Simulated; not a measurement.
Reactions of BFGeH₆OSi, SMILES `[BH2][GeH2][O][SiH2]F`.

Gas-phase electronic energies from the program, PBE0-D4/def2-TZVP geometries. CCSD(T)/CBS is the MP2 limit (def2-TZVPP, def2-QZVPP) plus CCSD(T) − MP2 in def2-TZVPP, frozen cores. This one scheme is used for every species. Elements past krypton have def2 core potentials. For Br, Ge, I outer-core shells are correlated without core-valence functions, which leaves a few kJ/mol of doubt a bond. Scalar relativity is left out up to krypton. Each species was taken in one conformer, which may not be the lowest. Close contacts that the SMILES don't draw, and that count in the energies: H···B 1.34 Å in `BB[SiH2]O`.

Question: Order these by ΔE at CCSD(T)/CBS, lowest first. (Estimate.)
A. `[BH2][GeH2][O][SiH2]F` + `C#CO` → `C#CO[SiH2]F` + `[BH2][GeH2][OH]`
B. `[BH2][GeH2][O][SiH2]F` + `[Cl][GeH2][Br]` → `[BH2][GeH2][Br]` + `F[SiH2][O][GeH2][Cl]`
C. `[BH2][GeH2][O][SiH2]F` + `[SiH3][SiH2][SiH2][SiH3]` → `[BH2][GeH2][SiH2][SiH3]` + `F[SiH2]O[SiH2][SiH3]`
D. `[BH2][GeH2][O][SiH2]F` + `C[SiH3]` → `[BH2][GeH2][SiH3]` + `CO[SiH2]F`
E. `[BH2][GeH2][O][SiH2]F` + `B[SiH2]O` → `F[SiH2][O][GeH3]` + `BB[SiH2]O`
F. `[BH2][GeH2][O][SiH2]F` + `N[SiH]1CN1` → `BN[SiH]1CN1` + `F[SiH2][O][GeH3]`
G. `[BH2][GeH2][O][SiH2]F` + `C[SiH](O)I` → `O[SiH](I)[SiH2]F` + `[BH2][GeH2][O]C`
H. `[BH2][GeH2][O][SiH2]F` + `CNC` → `BN(C)C` + `F[SiH2][O][GeH3]`

Answer: H (-176.1 kJ/mol), F (-150.0 kJ/mol), C (-77.1 kJ/mol), E (-47.3 kJ/mol), B (-17.3 kJ/mol), A (+22.5 kJ/mol), D (+106.8 kJ/mol), G (+248.7 kJ/mol).

Largest T1 diagnostic: 0.014, for `[SiH3][SiH2][SiH2][SiH3]`.

Wall times of runs on species here (5 to 14 atoms): PBE0-D4/def2-TZVPP single point (23 runs), 0.45 to 11 s each on 2 to 4 threads; PBE0-D4/def2-TZVP relaxation (23 runs), 2.9 s to 2.6 min each on 2 to 4 threads; CCSD(T)/def2-QZVPP single point, 33 s on 4 threads; PBE0-D4/def2-TZVP vibrational analysis (16 runs), 10 s to 5 min each on 2 to 4 threads. They ran on various Arm Neoverse and Intel Xeon processors (where recorded). Some hosts were shared with other jobs. The program was a development build.
